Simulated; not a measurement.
Input (B3LYP-D3(BJ)/def2-TZVP):

Input:
```yaml
crystal:
  periodic: [false, false, false]
  atoms:
    - {symbol: In, position_ang: [-0.61776590, -0.49391677, -0.86431934]}
    - {symbol: F, position_ang: [0.62589262, 0.48794066, 0.82274105]}
basis:
  gaussian:
    orbitals: def2-TZVP
hamiltonian:
  xc: b3lyp
  dispersion: d3bj
total_charge: -1
magnetization: {spin_polarized: true, initial_magnetization: 1}
relax: {f_tol: 0.002, max_steps: 150}
```

End of the output:

```
reference -7895.65804968 eV, -290.1600814565 hartree; 16, 15 occupied and 65, 66 virtual orbitals, 621 factors
relax step   2: F+E_penalty+E_count = -7895.68704926 eV  Δ(F+E_penalty+E_count) = -1.662e-1 eV  max|allowed force component| = 1.622e-1 eV/Å  Δτ_max = 0.1201 Å  (38 SCF iters, accepted)
these checks for a lower state are left out or cut short: starts, cluster_reference, orbital_swaps, neighbouring_geometries, increment
integrals: 0.02 GiB planned
621 factors; their error is unknown
mean field: 0.24 GiB planned
mean field -7895.66011472 eV, -290.1601573454 hartree, gradient 9.6e-6 eV, S^2 0.751891; 0 other end points of the search recorded, 0 dependent functions left out
the calculation of the forces begins
reference -7895.66030249 eV, -290.1601642456 hartree; 16, 15 occupied and 65, 66 virtual orbitals, 621 factors
relax step   3: F+E_penalty+E_count = -7895.68928325 eV  Δ(F+E_penalty+E_count) = -2.234e-3 eV  max|allowed force component| = 2.174e-2 eV/Å  Δτ_max = 0.0119 Å  (33 SCF iters, accepted)
these checks for a lower state are left out or cut short: starts, cluster_reference, orbital_swaps, neighbouring_geometries, increment
integrals: 0.02 GiB planned
621 factors; their error is unknown
mean field: 0.24 GiB planned
mean field -7895.66015697 eV, -290.1601588981 hartree, gradient 1.0e-5 eV, S^2 0.751892; 0 other end points of the search recorded, 0 dependent functions left out
the calculation of the forces begins
reference -7895.66034472 eV, -290.1601657975 hartree; 16, 15 occupied and 65, 66 virtual orbitals, 621 factors
relax step   4: F+E_penalty+E_count = -7895.68932779 eV  Δ(F+E_penalty+E_count) = -4.453e-5 eV  max|allowed force component| = 1.698e-4 eV/Å  Δτ_max = 0.0015 Å  (36 SCF iters, accepted)
integrals: 0.02 GiB planned
621 factors; their error is unknown
mean field: 0.24 GiB planned
mean field evaluation 64: about -7895.6080 eV, gradient 1.1e-1 eV
mean field evaluation 96: about -7895.0289 eV, gradient 3.2e0 eV
mean field -7895.66015697 eV, -290.1601588981 hartree, gradient 1.1e-5 eV, S^2 0.751892; 3 other end points of the search recorded, 0 dependent functions left out
the calculation of the forces begins
reference -7895.66034472 eV, -290.1601657975 hartree; 16, 15 occupied and 65, 66 virtual orbitals, 621 factors
Total energy: -7895.68951553 eV, -290.1612378051 hartree
Atom 0 at    -0.558866    -0.447416    -0.784420 Å, force     0.000125     0.000099     0.000170 eV/Å
Atom 1 at     0.566993     0.441440     0.742842 Å, force    -0.000125    -0.000099    -0.000170 eV/Å
Dipole moment:    -0.224683    -0.177385    -0.304789 e Å
```
